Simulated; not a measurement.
`BCB(B)F` + H₂S → `BS` + `BB(C)F` at 400 K and 1 bar (ligand exchange at a B–C bond).

Program: an electronic-structure code. Geometries: PBE0-D4/def2-TZVP. ΔE: electronic, gas phase. CCSD(T)/CBS adds triple-zeta CCSD(T) − MP2 to the extrapolated MP2 energy (def2 sets, frozen cores). This one scheme is used for every species. One conformer a species, not always the lowest.

```tsv
species	CCSD(T)/CBS energy (Eh)	H − E (kJ/mol)	S (J/(mol·K))
`BCB(B)F`	-215.84147	228.2	381.5
H₂S	-398.97279	53.4	215.9
`BS`	-424.38198	95.9	260.4
`BB(C)F`	-190.46407	192.0	344.8
```

H − E and S are ideal-gas, rigid-rotor, harmonic terms from PBE0-D4/def2-TZVP, for one conformer and one mirror image of each species. 1 Eh = 2625.50 kJ/mol, R = 8.31446 J/(mol·K).

Q: By hand: ΔE, ΔH, ΔS and ΔG.

A: ΔE = (-424.38198) + (-190.46407) − (-215.84147) − (-398.97279) = -0.03179 Eh = -83.5 kJ/mol. Δ(H − E) = 95.9 + 192.0 − 228.2 − 53.4 = 6.3, so ΔH = -77.2 kJ/mol. ΔS = 260.4 + 344.8 − 381.5 − 215.9 = 7.8 J/(mol·K). ΔG = -77.2 − 400 × (7.8)/1000 = -80.3 kJ/mol.

Q: By hand: the equilibrium constant, and the temperature at which ΔG would vanish if ΔH and ΔS stayed fixed.

A: log₁₀ K = −ΔG/(RT ln 10) = 10.5. ΔH and −TΔS have one sign here, so there is no such temperature.

The number of gas molecules stays the same, so ΔS is small and ΔH decides. A doubt of 5 kJ/mol in ΔE shifts log₁₀ K by 0.7 here. Other conformers and mirror images would add mixing entropy, several J/(mol·K) or more a flexible species. Modes under 60 cm⁻¹, often nearly free rotors, make the harmonic entropy too high. These are equilibria of isolated gas molecules and say nothing of rates. Largest T1 diagnostic: 0.015 (customary marks: 0.02 for closed shells, 0.045 for open ones).

ΔS is within the doubt of such terms, so its sign, and with it that verdict, could turn.

Wall-clock times of runs on species here (3 to 11 atoms): PBE0-D4/def2-TZVP relaxation (4 runs), 0.6 to 91 s each; PBE0-D4/def2-TZVP vibrational analysis (4 runs), 2.9 s to 3.6 min each. They ran on 2 threads of various AMD EPYC and Arm Neoverse processors (where recorded). Some hosts were shared, and the program was a development build.
